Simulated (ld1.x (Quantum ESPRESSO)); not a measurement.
hafnium (Hf): PAW pseudisation with Wu–Cohen, scalar-relativistic reference atom.

```json
{
 "Element": "hafnium",
 "Generator": "ld1.x (Quantum ESPRESSO) 7.5",
 "Type": "PAW",
 "Functional": "Wu–Cohen",
 "Relativity": "scalar-relativistic",
 "Frozen core": "[Xe] 4f14",
 "Valence charge": "4",
 "Reference configuration": "5d2 6s0 6p0 (charge +2)",
 "Partial waves": "6s (bound, empty): rcut 1.55, rcutus 2.05 bohr; 6s channel at -0.95 Ry: rcut 1.55, rcutus 2.05 bohr; 6p (bound, empty): rcut 2.55, rcutus 3.10 bohr; 6p channel at -0.4 Ry: rcut 2.55, rcutus 3.10 bohr; 5d (bound): rcut 1.55, rcutus 1.75 bohr; 5d channel at 0.3 Ry: rcut 1.55, rcutus 1.75 bohr",
 "Local potential": "all-electron potential smoothed inside 2.50 bohr (lloc = -1)",
 "Core correction": "Bessel-smoothed model core inside 1.70 bohr",
 "Augmentation charge": "BESSEL, radius 1.25 bohr"
}
```

All-electron outer shells of the reference configuration (Wu–Cohen, scalar-relativistic, ld1.x):

```csv
shell,level (eV),outermost node (bohr),outermost maximum (bohr)
4f,-31.91,–,0.45
6s,-17.34,1.36,2.65
5d,-16.68,0.67,1.65
6p,-11.81,1.62,3.36
```

**Question.** Does the generator finish with these settings?

**Answer.** No. ld1.x (Quantum ESPRESSO) 7.5 stopped with "new_paw_hamiltonian: negative rho": the spherical valence density built from the smooth waves and the augmentation charge turned negative at some radius.

Run time: the run behind this lasted 0.22 s of wall time on one thread (processor not recorded).
